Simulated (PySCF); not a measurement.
# Dipole moment and polarisability of Mo(CNtBu)(CO)5

Mo(CNtBu)(CO)5, C10H9MoNO5 (singlet state).
Geometry (PBE0-D3(BJ)/def2-SVP, Å), atoms numbered from 1 in this order:
```xyz
26
C10H9MoNO5 angstrom
Mo    -0.0084   -0.0106   -2.6330
C     -0.0183   -0.0003   -0.5223
N     -0.0217    0.0047    0.6484
C     -0.0094    0.0099    2.0783
C      1.4472    0.1027    2.5394
C     -0.8095    1.2239    2.5561
C     -0.6517   -1.2918    2.5631
H      1.9149    1.0262    2.1687
H      1.4873    0.1067    3.6383
H      2.0280   -0.7551    2.1712
H     -0.8162    1.2535    3.6552
H     -1.8488    1.1699    2.2014
H     -0.3618    2.1565    2.1836
H     -0.0906   -2.1632    2.1961
H     -1.6893   -1.3699    2.2075
H     -0.6562   -1.3158    3.6623
C      0.0061   -0.0204   -4.6623
O      0.0170   -0.0257   -5.8085
C      2.0368   -0.0093   -2.6042
O      3.1808   -0.0124   -2.5843
C     -2.0546   -0.0156   -2.6283
O     -3.1989   -0.0169   -2.6203
C     -0.0165    2.0353   -2.6272
O     -0.0195    3.1797   -2.6215
C      0.0017   -2.0560   -2.6050
O      0.0100   -3.2000   -2.5827
```

Level: CAM-B3LYP/def2-SVPD (PySCF), static field, nuclei fixed, core orbitals frozen in the response. The polarisability tensor in these axes (au):

```
x   185.90  -0.25   0.02
y    -0.25 185.90   0.10
z     0.02   0.10 229.83
```

What are the eigenvalues, a third of the trace, and Δα (Δα² = ½Σ(αi − αj)² over the three pairs)?

Principal values 185.65, 186.15 and 229.83 au; mean 200.54 au = 29.72 Å³ = 33.07 × 10⁻⁴⁰ C²·m²/J; Δα = 43.94 au (22 % of the mean).

What is the dipole moment, and where does it point?

(-0.01, 0.03, 6.82) D, 6.82 D in size, pointing from the negative to the positive side. Measured along this direction, the outermost atoms are O18 at the negative end and H11, H16 and H9 at the positive end.

Orientational against electronic polarisability at 273 K (dilute gas, rigid molecules)?

In Gaussian units μ²/3kT = 411.27 Å³ against 29.72 Å³, a ratio of 13.84; the Debye molar polarisation (4π/3)N_A(α + μ²/3kT) is 1112.4 cm³/mol, leaving out the vibrational part.

What molar refraction does this α imply?

Lorentz–Lorenz: R = (4π/3)N_A α = 2.5225 cm³/(mol·Å³) × 29.72 Å³ = 75.0 cm³/mol, in the limit of long wavelengths.

What depolarisation ratio follows for Rayleigh scattering of linearly polarised light, taking the static tensor?

ρ = 3Δα²/(45ᾱ² + 4Δα²) = 5791.0/(1809792 + 7721.4) = 0.00319.

Form Σ f/ω² (atomic units) for the 10 lowest TDDFT singlets, given as eV and f, and set it beside the mean polarisability, which is this sum over all singlets: 3.69, 0.0000; 3.70, 0.0000; 3.76, 0.0041; 3.76, 0.0039; 3.87, 0.0000; 3.90, 0.0000; 4.11, 0.0339; 4.32, 0.0138; 4.32, 0.0137; 4.46, 0.0000.

They add up to 2.99 au, 1.5 % of the 200.54 au; the largest single term is 1.48 au, from the state at 4.11 eV. Terms in order: 0.00, 0.00, 0.21, 0.20, 0.00, 0.00, 1.48, 0.55, 0.54, 0.00 au. Higher excitations give the rest. The strengths listed sum to 0.069.

Isolated species at its PBE0-D3(BJ)/def2-SVP geometry, gas phase. Atoms past krypton carry effective core potentials; spin–orbit coupling is left out.

Cost: the TDDFT CAM-B3LYP/def2-SVPD run behind this (26 atoms in its input) took 2.8 min (wall time) on 2 threads of AMD EPYC 9R45, with a peak memory of 4.5 GiB. The host was shared, so the time is rough.
